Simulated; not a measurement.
Final energies of ZrC in kcal/mol relative to the state "triplet", each level at its own relaxed geometry (unnamed code in def2-TZVP with def2 ECPs; open shells unrestricted; singlets unrestricted at PBE, unrestricted at r2SCAN, unrestricted at B3LYP (VWN5), unrestricted at PBE0). A few starts can't show that the lowest structure is among them.

A dagger marks a broken-symmetry M_S = 0 solution, which mixes the singlet with higher spin states; where it is the zero, the whole column rests on it.

The multiplicity alone is fixed; the levels may sit in different spatial states of the open shells. CCSD(T) was run as well and is left out as doubtful (T1 = 0.081).

The structure taken as zero, at PBE0/def2-TZVP with def2 ECPs:

```xyz
2

Zr    -0.0082     0.0102    -0.8914
C      0.0082    -0.0102     0.8914
```
Charge 0, spin multiplicity 3.

```tsv
state	ends at PBE0 as	PBE	r2SCAN	B3LYP (VWN5)	PBE0
triplet	bonds of the start (C∞v)	0.0	0.0	0.0	0.0
quintet	bonds of the start (C∞v)	22.4	15.6	20.8	[?]
singlet	bonds of the start (C∞v)	1.4†	2.7†	1.5†	2.0†
```

Estimate the withheld PBE0 energies.


- quintet, PBE0: 19.1

Spin–orbit coupling is left out, which matters for heavy atoms.
singlet at PBE0: With <S²> = 0.97, this M_S = 0 solution mixes singlet and triplet and is not a pure singlet.
